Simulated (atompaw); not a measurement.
**Building the PAW (atompaw) potential for Cm (Z = 96) (PBE, scalar-relativistic).**

* Element: Cm
* Generator: atompaw 4.2.0.5
* Type: PAW
* Functional: PBE
* Relativity: scalar-relativistic
* Frozen core: [Xe] 4f14 5d10
* Valence charge: 18
* Reference configuration: 5f6.5 6s2 6p6 6d1.5 7s2 7p0
* Partial waves: 6s (bound): rc 1.70 bohr; 7s (bound): rc 2.85 bohr; 6p (bound): rc 1.85 bohr; 7p (bound, empty): rc 2.75 bohr; 6d (bound): rc 2.85 bohr; 6d channel at 1 Ry: rc 2.85 bohr; 5f (bound): rc 1.86 bohr; 5f channel at 3.8 Ry: rc 1.60 bohr
* Local potential: bessel scheme, radius 2.05 bohr
* Core correction: smooth core density matched at 1.80 bohr
* Augmentation charge: sinc compensation charge, radius 2.65 bohr; PAW radius 2.85 bohr; waves and projectors: modrrkj vanderbiltortho

All-electron outer shells of the reference configuration (PBE, scalar-relativistic, ld1.x):

```tsv
shell	level (eV)	outermost node (bohr)	outermost maximum (bohr)
5p	-250.06	0.38	0.65
5d	-123.48	0.40	0.73
6s	-57.69	0.71	1.23
6p	-27.17	0.82	1.47
5f	-8.68	0.40	0.91
7s	-4.75	1.59	3.19
6d	-2.45	0.98	2.19
7p	-1.16	2.03	4.70
```

Task: Does the generator finish with these settings?

Result: Yes, a potential is produced.

Task: Estimate the cutoffs (Ry, on a coarse ladder) from which the occupation-weighted sum of valence levels, in a spherical-Bessel basis at the reference potential, stays within 10 and 1 mRy of its value at 400 Ry.

Result: 45 Ry and 80 Ry.

Task: Does the potential have ghost states?

Result: No extra level below or beside the all-electron valence levels (s, p, d, f tested).

Task: Is the overlap operator S = 1 + Σ q|β⟩⟨β| positive definite (Bessel basis up to 400 Ry)?

Result: Yes: its lowest eigenvalue is 0.54 (s channel).

Task: Which valence shell sets the plane-wave cutoff?

Result: 5f: its level needs 50 Ry to come within 1 mRy, against 18 Ry for 6s.

The atompaw run behind this needed 16 s of wall time on one thread (processor not recorded).
